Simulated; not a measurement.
Isolated molecules relaxed with PBE0-D4/def2-TZVP; ΔE leaves out vibrations. CCSD(T)/CBS is the MP2 limit (def2-TZVPP, def2-QZVPP) plus CCSD(T) − MP2 in def2-TZVPP, frozen cores. Functionals use def2-TZVPP. For Br, Ga outer-core shells are correlated without core-valence functions, which leaves a few kJ/mol of doubt a bond. Scalar relativity is left out up to krypton. One conformer a species, not always the lowest.

Reaction (redistribution): `[CH3][Ga]([F])[SiH3]` + `FC[SiH2]Br` → `[F][Ga]([F])[SiH3]` + `CC[SiH2]Br`

```tsv
species	r2SCANh-D4 energy (Eh)
`[CH3][Ga]([F])[SiH3]`	-2355.90086
`FC[SiH2]Br`	-3003.99242
`[F][Ga]([F])[SiH3]`	-2415.88512
`CC[SiH2]Br`	-2944.07130
```

Q: Work out ΔE.

A: ΔE = (-2415.88512) + (-2944.07130) − (-2355.90086) − (-3003.99242) = -0.06314 Eh = -39.6 kcal/mol. CCSD(T)/CBS gives -39.6 kcal/mol.

Largest T1 diagnostic among the species: 0.015.

From BLYP to BHLYP (50 % exact exchange), in def2-TZVPP and without D4, ΔE moves by −2.6 kcal/mol. At CCSD(T), def2-SVP lies −3.7 kcal/mol from the extrapolated value and def2-TZVPP −0.7 kcal/mol.

Wall times of runs on species here (7 to 11 atoms): PBE0-D4/def2-TZVPP single point (4 runs), 1.6 to 3.2 s each; PBE0-D4/def2-TZVP vibrational analysis (4 runs), 49 s to 2.2 min each. They ran on 4 threads of Arm Neoverse V1 or Intel Xeon Platinum 8581C (where recorded). Some hosts were shared, so the times are rough. The program was a development build.
